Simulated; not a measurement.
Reactions of CH$_{8}$GeN$_{2}$ (`[CH3][GeH]([NH2])[NH2]`).

Computed with an electronic-structure code on PBE0-D4/def2-TZVP structures; ΔE is electronic, products minus reactants. CCSD(T)/CBS is the MP2 limit (def2-TZVPP, def2-QZVPP) plus CCSD(T) − MP2 in def2-TZVPP, frozen cores. This one scheme is used for every species, atoms too. Functionals use def2-TZVPP. Open shells (•) are unrestricted, without spin–orbit coupling. Spin–orbit coupling would lower the free atoms: a little for C; clearly for Ge. Bonds to Ge, Se are less sure, by a few kJ/mol each and by 10 to 20 or more in all where they break to atoms, as the def2 sets lack core-valence functions. Scalar relativity is left out up to krypton. One conformer a species, not always the lowest.

```tsv
reaction	r2SCAN-D4 (kJ/mol)	CCSD(T)/CBS(def2) (kJ/mol)
`[CH3][GeH]([NH2])[NH2]` + BH₃ → `[BH2][GeH]([CH3])[NH2]` + NH₃	23	26
`[CH3][GeH]([NH2])[NH2]` → CH₄ + `[NH2][Ge][NH2]`	20	21
`[CH3][GeH]([NH2])[NH2]` + `N=C(N)[SeH]` → `[CH3][Ge]([NH2])([NH2])[NH2]` + `N=C[SeH]`	-14	-30
`[CH3][GeH]([NH2])[NH2]` + H₂ → `[NH2][GeH2][NH2]` + CH₄	-32	-29
`[CH3][GeH]([NH2])[NH2]` → `[CH2]` (triplet) + `[NH2][GeH2][NH2]`	450	474
`[CH3][GeH]([NH2])[NH2]` → C• + Ge• + 8 H• + 2 N•	4037	4071
`[CH3][GeH]([NH2])[NH2]` → `[CH3][GeH]` + `NN`	369	365
`[CH3][GeH]([NH2])[NH2]` → `[CH3][Ge][NH2]` + NH₃	99	94
`[CH3][GeH]([NH2])[NH2]` + H₂O → `[CH3][GeH]([NH2])[OH]` + NH₃	-34	-28
`[CH3][GeH]([NH2])[NH2]` + `BC1=C(C)S1` → `[BH2][GeH]([CH3])[NH2]` + `CC1=C(N)S1`	161	149
```

Largest T1 diagnostic: 0.018, for `BC1=C(C)S1`.

Wall-clock times of runs on species here (2 to 14 atoms): PBE0-D4/def2-TZVPP single point (19 runs), 0.05 to 8 s each on 2 to 4 threads, plus one NVIDIA H100 GPU for one of the runs; PBE0-D4/def2-TZVP vibrational analysis (16 runs), 0.15 s to 3.8 min each on 2 to 4 threads. They ran on various AMD EPYC, Arm Neoverse and Intel Xeon processors (where recorded). Some hosts and some GPUs were shared, and the program was a development build.
